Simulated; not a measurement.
Mo(C6H5CCH)(CO)3 (C11H6MoO3) was relaxed with PBE-D4 (def2-SVP) in these states: neutral singlet, neutral triplet. The geometries follow in no particular order.

In the def2 sets Mo takes a core potential; there is no spin–orbit coupling.

A:

Cartesian coordinates in Å:
```
Mo 0.551 -0.395 0.652
C -1.103 0.447 -0.837
C -2.508 0.202 -0.841
C -3.717 0.007 -0.880
C -0.542 1.541 -0.100
C 0.865 1.811 -0.144
C 1.728 0.954 -0.873
C 1.189 -0.155 -1.610
C -0.200 -0.424 -1.569
H -4.783 -0.178 -0.896
H -1.210 2.185 0.487
H 1.275 2.657 0.423
H 2.811 1.139 -0.878
H 1.859 -0.819 -2.173
H -0.617 -1.285 -2.106
C 0.250 0.097 2.540
O 0.061 0.416 3.647
C 2.215 -1.264 1.253
O 3.217 -1.765 1.585
C -0.382 -2.088 1.055
O -0.958 -3.082 1.265
```

B:

```csv
atom,x (Å),y (Å),z (Å)
Mo1,-0.677,-0.920,0.108
C2,0.907,1.362,0.257
C3,0.868,2.572,0.953
C4,0.810,3.638,1.577
C5,1.521,0.168,0.792
C6,1.708,-0.991,0.006
C7,1.159,-1.075,-1.327
C8,0.374,0.017,-1.799
C9,0.109,1.130,-0.962
H10,0.779,4.578,2.109
H11,1.947,0.201,1.806
H12,2.252,-1.851,0.423
H13,1.362,-1.943,-1.967
H14,-0.108,-0.050,-2.786
H15,-0.552,1.930,-1.322
C16,-1.036,-2.871,0.205
O17,-1.309,-4.006,0.189
C18,-2.390,-0.959,-0.853
O19,-3.397,-0.975,-1.443
C20,-1.821,-0.175,1.587
O21,-2.504,0.220,2.444
```

Problem. Judge from the bond lengths which geometry belongs to which state (an estimate).

Solution. A is the neutral singlet (Mo1–C2 2.380 Å, Mo1–C5 2.347 Å, Mo1–C9 2.345 Å); B is the neutral triplet (Mo1–C2 2.782 Å, Mo1–C5 2.546 Å, Mo1–C9 2.443 Å).

Time and hardware: of two timed runs behind this (PBE-D4/def2-SVP relaxation; inputs of 21 atoms), the shorter needed 11 s of wall time and the longer 1.9 min, on one NVIDIA H100 GPU, with 2 threads of AMD EPYC 7R13. Launch command: `dft run in.yaml --threads 2 --pin off --events-out ev --progress --plain --max-ram 20480MiB --backend cuda --devices 0, --max-vram 18GiB`. The hosts and some GPUs were shared, and the program was a development build.
